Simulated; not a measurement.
Question: Excited configurations of Bk2+: one electron is placed in a higher orbital outside [Rn] 5f8. The ground configuration is [Rn] 5f9. Method: Dirac Kohn-Sham, LDA (Slater exchange, Perdew-Wang correlation), spin-unpolarised, spherical densities, point nucleus; open shells fill j = l - 1/2 first; computed with a radial shooting solver on a logarithmic mesh with Libxc functionals. Excitation = E - E(ground); binding = E(ion) - E, where the ion is the core of charge +3; n* = 3/sqrt(2 binding) in atomic units, and the quantum defect is n - n*.

| outer orbital | excitation (eV) | binding (eV) | n* | quantum defect | eigenvalue (eV) | <r> (bohr) |
|---|---|---|---|---|---|---|
| 6d3/2 | 4.127 | 19.537 | 2.504 | 3.496 | -15.194 | 2.511 |
| 6f5/2 | 15.803 | 7.861 | 3.947 | 2.053 | -6.254 | 5.767 |
| 7d3/2 | 14.393 | 9.271 | 3.634 | 3.366 | -7.734 | 5.897 |
| 7f5/2 | 18.461 | 5.202 | 4.852 | 2.148 | -4.324 | 10.03 |

Estimate the row for 7s1/2.

Answer: excitation (eV) 3.193; binding (eV) 20.471; n* 2.446; quantum defect 4.554; eigenvalue (eV) -17.218; <r> (bohr) 3.206. The Delta-SCF ionisation energy is 23.664 eV (NIST Atomic Spectra Database: 21.6 eV, semi-empirical). Self-interaction in the functional shifts the binding energies and quantum defects, so they are the method's values and not measured ones. Spin polarisation and multiplet splitting are left out, so open shells lie too high by an amount that depends on their filling.

Beside tabulated values, note that spin-unpolarised runs miss the spin-polarisation part of the exchange energy of open shells.

Timing: 7 timed runs behind this took 0.29 to 0.33 s of wall time each (median 0.32 s), on one thread of Arm Neoverse N1. The hosts were shared with other jobs, which can slow a run.
